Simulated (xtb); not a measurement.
Here is a job for xtb.
```
$ xtb mol.xyz --gfn 0 --chrg 1 --json

# file mol.xyz
2

N     -0.00000000    -0.00000000    -0.56106207
O      0.00000000     0.00000000     0.49092931
```

Problem. What does this run give for the HOMO-LUMO gap, partial charges in atom order?

Solution. 
```json
{
 "HOMO-LUMO gap": "5.34 eV",
 "partial_charges_in_atom_order": "N1 0.50, O2 0.50"
}
```
